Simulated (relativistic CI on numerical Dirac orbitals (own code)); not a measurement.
**Db VII: sensitivity of the levels to the model**

Base calculation: Dirac-Coulomb-Breit CI, KLI orbitals optimised for each configuration, model QED, unscaled Slater integrals.

Configuration list (outside the closed core [Xe] 4f14 5d10): 5f13.6s2.6p6, 5f14.6s2.6p5, 5f13.6s2.6p5.6d, 5f12.6s2.6p6.6d, 5f12.6s2.6p6.7s, 5f13.6s2.6p5.6f, 5f12.6s2.6p6.5g, 5f13.6s2.6p5.7s, 5f12.6s2.6p6.7p, 5f13.6s.6p6.6d, 5f13.6s2.6p5.6g, 5f13.6s2.6p5.7p, 5f14.6s.6p6, 5f12.6s2.6p6.7d, 5f12.6s2.6p6.6f, 5f12.6s2.6p6.8s, 5f12.6s2.6p6.8p, 5f13.6s.6p6.6f, 5f13.6s2.6p5.7d, 5f12.6s2.6p6.7f, 5f13.6s2.6p5.8s, 5f12.6s2.6p6.9s. Double excitations out of closed p, d and f shells are left out; levels of such configurations are missing from the list, as are those of other unlisted configurations, and high levels can miss mixing partners.

The lowest level and the first level of each name with at least 55 % of one term (blank where a level has no safe partner in the second run):

```tsv
Level	Base (cm⁻¹)	Shift (cm⁻¹)
5f13.6s2.6p6 2F°_7/2	0.0	0.0
5f13.6s2.6p6 2F°_5/2	26085.8	+3.2
5f14.6s2.6p5 2P°_3/2	59537.4	-1564.1
5f12.6s2.6p6.6d 4F_9/2	226990.4	+4549.1
5f12.6s2.6p6.6d 4G_11/2	235897.2	+4555.9
5f12.6s2.6p6.6d 4K_17/2	249673.1	+4570.1
5f12.6s2.6p6.6d 2D_3/2	249757.2	+4528.7
5f12.6s2.6p6.6d 4I_15/2	256041.7	+4516.7
5f14.6s2.6p5 2P°_1/2	264165.0	-1515.7
5f12.6s2.6p6.6d 4D_1/2	274329.5	+4552.6
5f12.6s2.6p6.6d 4K_15/2	276192.6	+4533.3
```

At this charge configurations can still be misplaced by up to about 7 % of their energy. Levels and lines within the n = 5 or 6 shells can be off by up to 10 % or somewhat more, and those that change n by about 2 %, since core polarisation is missing. Levels that differ in their count of f electrons can be misplaced by several ten thousand cm⁻¹, since the correlation energy of f electrons is missing or only estimated; rates across such gaps can be off by orders of magnitude.

(1) One thing was changed in a second run, which moved the levels as shown. Which?
A. P86 correlation estimate
B. QED terms removed
C. configuration mixing switched off
D. Breit term removed

Answers

(1) A. P86 correlation estimate. A correlation estimate moves all levels of a configuration together before mixing; mixed levels move by a weighted share.

LS names give the leading component of a level, which can be under half, so a name can repeat, a term be missing and a line seem to break the LS rules.

Two timed runs behind this took 2.8 s of wall time each, on one thread of Intel Xeon 6975P-C (Granite Rapids). The hosts were shared, so the times are rough.
